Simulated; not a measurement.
The numbers below are computed, except where a source is named.
Fm III, 98 electrons, occupied as [Rn] 5f12. Code: a radial shooting solver on a logarithmic mesh with Libxc functionals. Model: Dirac Kohn-Sham, LDA (Slater exchange, Perdew-Wang correlation), spin-unpolarised, spherical densities, finite nucleus; open shells are shared between the two j in proportion to 2j + 1; Fermi nuclear charge, rms radius 5.89 fm (estimated from 0.836 A^(1/3) + 0.57 fm).

X-ray form factor f0, the Fourier transform of the density (f0(0) = 98):

| sin(theta)/lambda (1/angstrom) | f0 (electrons) |
|---|---|
| 0.05 | 97.044 |
| 0.1 | 94.353 |
| 0.15 | 90.386 |
| 0.2 | 85.699 |
| 0.25 | 80.786 |
| 0.3 | 75.993 |
| 0.4 | 67.426 |
| 0.5 | 60.403 |
| 0.6 | 54.658 |
| 0.8 | 45.803 |
| 1 | 39.257 |
| 1.25 | 33.009 |
| 1.5 | 27.983 |
| 2 | 20.398 |

The run behind this took 0.19 s (wall time) on one thread (processor not recorded).
